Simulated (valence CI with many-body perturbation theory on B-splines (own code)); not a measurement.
**Forbidden lines of Rf⁹⁷⁺**

Level of theory: valence CI with perturbative core correlation (CI+MBPT): five valence electrons over a frozen Dirac-Fock core [He], radial functions for each j: 11 s, 11 p, 10 d, 8 f, 5 g, 2 h, with the one-electron correlation potential Σ1, the two-electron term Σ2, the three-electron term Σ3, Breit, model QED; selected CI, second order for the rest, scaled by the run's own slope (own B-spline code, finite nucleus).

The last digits are not significant, and no measured levels were compared; by estimate large intervals hold to a few tenths of a per cent, small ones and those within an open d or f shell to about a per cent. Among the levels kept, up to 6800 cm⁻¹ of a level comes from second order outside the variational space, and about a tenth of that is noise between levels of different J, which matters for small intervals.

Lines 51 to 95 of 95 in falling wavelength, among levels below 255460 × 10³ cm⁻¹, chosen from the decays that carry over 1 % of a level's rate. Wavelengths and rates use the calculated energies. Electric multipoles are in the length gauge, E1 and E2 with the static RPA response of the core. Weak lines are less certain than strong ones. Lines between different terms over intervals too small for the method are left out, as are lines whose strength nearly cancels. The highest levels of a list are the least certain.

Levels are named by their leading jj configuration (3d3/2^4 stands for four electrons in 3d with j = 3/2), which in mixed levels can hold well under half, so a name can repeat and another be missing. Letters in brackets count levels of one name in rising energy.

| λ vac (Å) | Upper | Lower | Type | A (s⁻¹) | Branch % |
| --- | --- | --- | --- | --- | --- |
| 0.6455 | (2s 2p1/2^2 2p3/2 3p3/2) J=1/2 [b] | (2s 2p1/2^2 2p3/2^2) J=3/2 | E2 | 1.30e+13 | 1.3 |
| 0.6451 | (2s^2 2p1/2^2 3p3/2) J=3/2 | (2s^2 2p1/2^2 2p3/2) J=3/2 | E2 | 1.12e+13 | 15.5 |
| 0.6447 | (2s^2 2p1/2 2p3/2 3p3/2) J=5/2 [a] | (2s^2 2p1/2 2p3/2^2) J=5/2 | E2 | 1.78e+12 | 2.4 |
| 0.6446 | (2s^2 2p1/2 2p3/2 3p3/2) J=1/2 [a] | (2s^2 2p1/2 2p3/2^2) J=5/2 | E2 | 2.61e+12 | 3.4 |
| 0.6445 | (2s^2 2p1/2 2p3/2 3p3/2) J=3/2 [a] | (2s^2 2p1/2 2p3/2^2) J=5/2 | E2 | 6.12e+12 | 7.7 |
| 0.6444 | (2s^2 2p1/2 2p3/2 3p3/2) J=7/2 | (2s^2 2p1/2 2p3/2^2) J=5/2 | E2 | 8.09e+12 | 10.2 |
| 0.6442 | (2s^2 2p1/2 2p3/2 3p3/2) J=5/2 [a] | (2s^2 2p1/2 2p3/2^2) J=3/2 | E2 | 7.17e+12 | 9.6 |
| 0.6440 | (2s^2 2p1/2 2p3/2 3p3/2) J=1/2 [a] | (2s^2 2p1/2 2p3/2^2) J=3/2 | E2 | 6.49e+12 | 8.5 |
| 0.6439 | (2s^2 2p1/2 2p3/2 3p3/2) J=3/2 [a] | (2s^2 2p1/2 2p3/2^2) J=3/2 | E2 | 2.67e+12 | 3.4 |
| 0.6439 | (2s^2 2p1/2 2p3/2 3p3/2) J=7/2 | (2s^2 2p1/2 2p3/2^2) J=3/2 | E2 | 9.10e+11 | 1.1 |
| 0.6413 | (2s^2 2p1/2 2p3/2 3p3/2) J=1/2 [b] | (2s^2 2p1/2 2p3/2^2) J=5/2 | E2 | 1.47e+13 | 15.0 |
| 0.6408 | (2s^2 2p1/2 2p3/2 3p3/2) J=1/2 [b] | (2s^2 2p1/2 2p3/2^2) J=3/2 | E2 | 8.04e+12 | 8.3 |
| 0.6263 | (2s 2p1/2^2 2p3/2 3d5/2) J=9/2 | (2s 2p1/2^2 2p3/2^2) J=5/2 | M2 | 1.25e+12 | 52.8 |
| 0.6263 | (2s 2p1/2^2 2p3/2 3d5/2) J=9/2 | (2s 2p1/2^2 2p3/2^2) J=5/2 | E3 | 8.28e+10 | 3.5 |
| 0.6243 | (2s^2 2p1/2 2p3/2 3d5/2) J=9/2 | (2s^2 2p1/2 2p3/2^2) J=5/2 | M2 | 1.25e+12 | 45.5 |
| 0.6243 | (2s^2 2p1/2 2p3/2 3d5/2) J=9/2 | (2s^2 2p1/2 2p3/2^2) J=5/2 | E3 | 8.42e+10 | 3.1 |
| 0.4767 | (2s^2 2p1/2^2 4p3/2) J=3/2 | (2s^2 2p1/2^2 2p3/2) J=3/2 | E2 | 4.56e+12 | 2.5 |
| 0.4700 | (2s^2 2p1/2^2 4f7/2) J=7/2 | (2s^2 2p1/2^2 2p3/2) J=3/2 | E2 | 5.09e+13 | 3.9 |
| 0.4653 | (2s^2 2p1/2 2p3/2 3p3/2) J=5/2 [a] | (2s^2 2p1/2^2 2p3/2) J=3/2 | E2 | 2.18e+12 | 2.9 |
| 0.4653 | (2s^2 2p1/2 2p3/2 3p3/2) J=5/2 [a] | (2s^2 2p1/2^2 2p3/2) J=3/2 | M1 | 1.47e+12 | 2.0 |
| 0.4652 | (2s^2 2p1/2 2p3/2 3p3/2) J=1/2 [a] | (2s^2 2p1/2^2 2p3/2) J=3/2 | E2 | 5.03e+12 | 6.5 |
| 0.4652 | (2s^2 2p1/2 2p3/2 3p3/2) J=1/2 [a] | (2s^2 2p1/2^2 2p3/2) J=3/2 | M1 | 9.89e+11 | 1.3 |
| 0.4652 | (2s^2 2p1/2 2p3/2 3p3/2) J=3/2 [a] | (2s^2 2p1/2^2 2p3/2) J=3/2 | E2 | 9.82e+12 | 12.4 |
| 0.4651 | (2s^2 2p1/2 2p3/2 3p3/2) J=7/2 | (2s^2 2p1/2^2 2p3/2) J=3/2 | E2 | 1.08e+13 | 13.6 |
| 0.4644 | (2s^2 2p1/2 2p3/2 3p3/2) J=3/2 [b] | (2s^2 2p1/2^2 2p3/2) J=3/2 | E2 | 1.56e+12 | 2.1 |
| 0.4644 | (2s^2 2p1/2 2p3/2 3p3/2) J=3/2 [b] | (2s^2 2p1/2^2 2p3/2) J=3/2 | M1 | 1.52e+12 | 2.1 |
| 0.4643 | (2s^2 2p1/2 2p3/2 3p3/2) J=5/2 [b] | (2s^2 2p1/2^2 2p3/2) J=3/2 | E2 | 9.44e+12 | 12.0 |
| 0.4635 | (2s^2 2p1/2 2p3/2 3p3/2) J=1/2 [b] | (2s^2 2p1/2^2 2p3/2) J=3/2 | E2 | 6.32e+12 | 6.5 |
| 0.4561 | (2s 2p1/2^2 2p3/2 3p3/2) J=7/2 | (2s^2 2p1/2^2 2p3/2) J=3/2 | M2 | 8.70e+11 | 1.2 |
| 0.4545 | (2s^2 2p1/2 2p3/2 3d5/2) J=9/2 | (2s^2 2p1/2^2 2p3/2) J=3/2 | E3 | 3.27e+11 | 11.9 |
| 0.4534 | (2s 2p1/2^2 2p3/2 3d3/2) J=5/2 [a] | (2s^2 2p1/2^2 2p3/2) J=3/2 | E2 | 4.82e+13 | 6.2 |
| 0.4532 | (2s 2p1/2^2 2p3/2 3d3/2) J=7/2 | (2s^2 2p1/2^2 2p3/2) J=3/2 | E2 | 8.22e+13 | 20.9 |
| 0.4532 | (2s 2p1/2^2 2p3/2 3d3/2) J=3/2 [a] | (2s^2 2p1/2^2 2p3/2) J=3/2 | E2 | 1.70e+13 | 1.1 |
| 0.4509 | (2s 2p1/2^2 2p3/2 3d3/2) J=3/2 [b] | (2s^2 2p1/2^2 2p3/2) J=3/2 | E2 | 6.19e+13 | 4.0 |
| 0.4509 | (2s 2p1/2^2 2p3/2 3d3/2) J=5/2 [b] | (2s^2 2p1/2^2 2p3/2) J=3/2 | E2 | 4.16e+13 | 4.2 |
| 0.4506 | (2s 2p1/2^2 2p3/2 3d3/2) J=1/2 [b] | (2s^2 2p1/2^2 2p3/2) J=3/2 | E2 | 8.21e+13 | 4.9 |
| 0.4454 | (2s 2p1/2^2 2p3/2 3d5/2) J=5/2 [a] | (2s^2 2p1/2^2 2p3/2) J=3/2 | E2 | 7.16e+13 | 1.3 |
| 0.4451 | (2s 2p1/2^2 2p3/2 3d5/2) J=3/2 [a] | (2s^2 2p1/2^2 2p3/2) J=3/2 | E2 | 1.39e+14 | 2.6 |
| 0.4446 | (2s 2p1/2^2 2p3/2 3d5/2) J=1/2 | (2s^2 2p1/2^2 2p3/2) J=3/2 | E2 | 1.41e+14 | 2.1 |
| 0.4434 | (2s 2p1/2^2 2p3/2 3d5/2) J=7/2 [b] | (2s^2 2p1/2^2 2p3/2) J=3/2 | E2 | 8.37e+13 | 3.6 |
| 0.4254 | (2s^2 2p1/2^2 5p3/2) J=3/2 | (2s^2 2p1/2^2 2p3/2) J=3/2 | E2 | 2.03e+12 | 1.3 |
| 0.4234 | (2s^2 2p1/2^2 5f5/2) J=5/2 | (2s^2 2p1/2^2 2p3/2) J=3/2 | E2 | 7.77e+12 | 1.1 |
| 0.4227 | (2s^2 2p1/2^2 5f7/2) J=7/2 | (2s^2 2p1/2^2 2p3/2) J=3/2 | E2 | 3.24e+13 | 4.6 |
| 0.4010 | (2s^2 2p1/2^2 6f5/2) J=5/2 | (2s^2 2p1/2^2 2p3/2) J=3/2 | E2 | 5.06e+12 | 1.2 |
| 0.4007 | (2s^2 2p1/2^2 6f7/2) J=7/2 | (2s^2 2p1/2^2 2p3/2) J=3/2 | E2 | 2.15e+13 | 5.2 |

The calculation behind this took 76 s of wall time on one thread of Intel Xeon 6975P-C (Granite Rapids). The host was shared with other jobs, which can slow a run.
